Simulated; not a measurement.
Values are calculated unless marked as measured or tabulated.
Ionisation ladder of bromine, from Br XXIII to Br XXXV. Each ion is in the ground configuration listed by NIST, and IE = E(next ion) - E(this ion), with E = 0 for the bare nucleus. Code: a radial shooting solver on a logarithmic mesh with Libxc functionals. Model: Dirac Kohn-Sham, exchange-only PBE, spin-unpolarised, spherical densities, finite nucleus; open shells fill j = l - 1/2 first; Fermi nuclear charge, rms radius 4.1629 fm.

species    configuration  E (hartree)  IE, Delta-SCF (eV)  -e(HOMO) (eV)   HOMO  <r> HOMO (bohr)  IE, NIST (eV)       kind  error (eV)
Br XXIII    [Ne] 3s2 3p1  -2305.14065              968.96         943.90  3p1/2            0.451            963  semi-emp.        +6.0
Br XXIV         [Ne] 3s2  -2269.53188              1071.6         1047.5  3s1/2            0.462           1071  semi-emp.        +1.0
Br XXV          [Ne] 3s1  -2230.15165              1120.1         1095.7  3s1/2            0.458         1119.2  semi-emp.        +0.9
Br XXVI             [Ne]  -2188.98908              2731.2         2660.9  2p3/2            0.163           2731  semi-emp.        -0.2
Br XXVII    [He] 2s2 2p5  -2088.61931              2873.4         2801.9  2p3/2            0.161           2869  semi-emp.        +4.4
Br XXVIII   [He] 2s2 2p4  -1983.02464              3017.8         2945.2  2p3/2            0.158           3021  semi-emp.        -3.2
Br XXIX     [He] 2s2 2p3  -1872.12149              3164.3         3090.8  2p3/2            0.156           3169  semi-emp.        -4.7
Br XXX      [He] 2s2 2p2  -1755.83427              3370.0         3294.0  2p1/2            0.151           3361  semi-emp.        +9.0
Br XXXI     [He] 2s2 2p1  -1631.98823              3523.0         3446.3  2p1/2            0.149           3523  semi-emp.        -0.1
Br XXXII        [He] 2s2  -1502.52140              3742.5         3679.4  2s1/2            0.175           3735  semi-emp.        +7.5
Br XXXIII       [He] 2s1  -1364.98780              3865.6         3805.0  2s1/2            0.174         3869.0     theory        -3.4
Br XXXIV            [He]  -1222.92867             16386.1        16116.4  1s1/2           0.0424        16317.0     theory       +69.1
Br XXXV              1s1   -620.75072             16891.5        16652.1  1s1/2           0.0420        16937.1     theory       -45.7

Reference values: NIST Atomic Spectra Database (exp. = measured, semi-emp. = semi-empirical, theory = theoretical value adopted there). Errors are taken from the NIST values before rounding. The ionisation energy per charge of the ion left behind rises most, in proportion, at Br XXXIV ([He]), from 117.14 to 481.94 eV. Against the entries that are not theoretical the mean signed error is +0.1 % and the largest +0.6 %. Spin polarisation and multiplet splitting are left out, so open shells lie too high by an amount that depends on their filling.

Beside tabulated values, note that spin-unpolarised runs miss the spin-polarisation part of the exchange energy of open shells.

Time and hardware: 13 timed runs behind this took 0.02 to 0.06 s of wall time each (median 0.03 s), on one thread (processor not recorded).
